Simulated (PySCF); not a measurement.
**Electric field gradients of MoCp(NO)2I (SMILES [O+]#[N]->[Mo-]1234([I])(<-[N]#[O+])<-[cH]5[cH]->1[cH]->2[cH-]->3[cH]->45)**

Bonds: Mo1-C2, Mo1-C3, Mo1-C4, Mo1-C5, Mo1-C6, Mo1-N12, Mo1-N14, Mo1-I16, C2-C3, C2-C6, C3-C4, C4-C5, C5-C6, N12-O13, N14-O15. C2 carries H7; C3 carries H8; C4 carries H9; C5 carries H10; C6 carries H11.

[PySCF integrals, density fitting: field gradients with picture change; PBE0/pcSseg-1 (x2c-TZVPall-2c with s functions decontracted on I, x2c-TZVPall-2c with s functions decontracted on Mo), spin–orbit X2C-1e with SNSO screening, gas phase, Gaussian nuclear model, structure from PBE0-D3(BJ)/def2-SVP]

Quadrupole moments (barn): 127I -0.696, 95Mo -0.022, 17O -0.02558, 14N 0.02044. Density functionals give field gradients at transition metals only roughly, most of all for d10 centres.

(1) Give Vzz, the asymmetry η and eQq/h.

(2) What do the heavy atoms' gradients become without picture change?

Results:

(1) 
| nucleus | atoms | Vzz (au) | η | eQq/h (MHz) |
| --- | --- | --- | --- | --- |
| 127I | I16 | 6.372 | 0.08 | -1042.0 |
| 95Mo | Mo1 | 0.834 | 0.08 | -4.31 |
| 17O | O13/O15 | -1.371 | 0.43 | 8.24 |
| 14N | N12/N14 | 0.627 | 0.30 | 3.01 |

(2) 
| atoms | with picture change | without |
| --- | --- | --- |
| I16 | 6.372 | 6.923 |
| Mo1 | 0.834 | 0.864 |

Vzz in au. Without picture change the untransformed operator acts on decoupled orbitals, whose amplitude near the nucleus is too large.

The PySCF run behind this (16 atoms in its input) needed 33 min of wall time on one thread of Arm Neoverse V1, with a peak memory of 2.9 GiB. The host was shared with other jobs, which can slow a run.
